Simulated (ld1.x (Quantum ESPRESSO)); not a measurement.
## platinum (Pt) PAW: all-electron and pseudo phase curves

Pt, PAW, made with ld1.x (Quantum ESPRESSO) 7.5 (LDA (PZ), scalar-relativistic). Core [Xe] 4f14, reference 5d8.5 6s0 6p0 (charge +1.5). Waves: 6s (bound, empty): rcut 1.80, rcutus 2.20 bohr; 6s channel at 0.05 Ry: rcut 1.80, rcutus 2.20 bohr; 6p (bound, empty): rcut 2.30, rcutus 2.75 bohr; 6p channel at 2.8 Ry: rcut 2.30, rcutus 2.75 bohr; 5d (bound): rcut 1.50, rcutus 1.80 bohr; 5d channel at 0.65 Ry: rcut 1.50, rcutus 1.80 bohr. Local part: all-electron potential smoothed inside 2.60 bohr (lloc = -1). Core correction: a·sin(br)/r model core, default radius (ld1.x builds one for every PAW set, though the input has nlcc=.false.). Augmentation charge: PSQ, inside the norm-conserving radii.

The phase is arctan(r·u′/u) with u = r·R(r), unwrapped; energies in Ry, scanned from -3 to 5 Ry. A pole is an energy at which the radial function vanishes at the test radius. The pseudo phase is shifted by a multiple of π to meet the all-electron one at the reference energy, and phase errors are pseudo minus all-electron; the curves can meet again beyond the range given. Levels narrower than the energy grid can be missing from the lists of poles.

| channel | radius (bohr) | reference energy (Ry) | poles, all-electron | poles, pseudo | unbroken range about the reference energy with phases within 0.05 rad | phase error 1 Ry above the reference energy (rad) |
| --- | --- | --- | --- | --- | --- | --- |
| s | 3.00 | -1.31 | -0.33 | -0.33, 2.62 | below 2.0 | +0.000 |
| p | 3.00 | -0.78 | 0.99 | 0.98 | below 3.8 | -0.001 |
| d | 3.00 | -1.48 | -1.32, 3.28 | -1.32, 3.29 | the whole range | +0.000 |

Phases in the d channel:

| E (Ry) | all-electron | pseudo |
| --- | --- | --- |
| -3.00 | 1.338 | 1.338 |
| -2.52 | 1.296 | 1.296 |
| -2.04 | 1.196 | 1.196 |
| -1.56 | -0.613 | -0.614 |
| -1.08 | -1.718 | -1.718 |
| -0.60 | -1.852 | -1.852 |
| -0.12 | -2.002 | -2.002 |
| 0.36 | -2.340 | -2.340 |
| 0.84 | -3.377 | -3.377 |
| 1.32 | -4.220 | -4.220 |
| 1.80 | -4.480 | -4.480 |
| 2.28 | -4.594 | -4.594 |
| 2.76 | -4.661 | -4.661 |
| 3.24 | -4.708 | -4.708 |
| 3.72 | -4.748 | -4.748 |
| 4.20 | -4.787 | -4.786 |
| 4.68 | -4.830 | -4.828 |

The run behind this needed 3.1 s of wall time on one thread (processor not recorded).
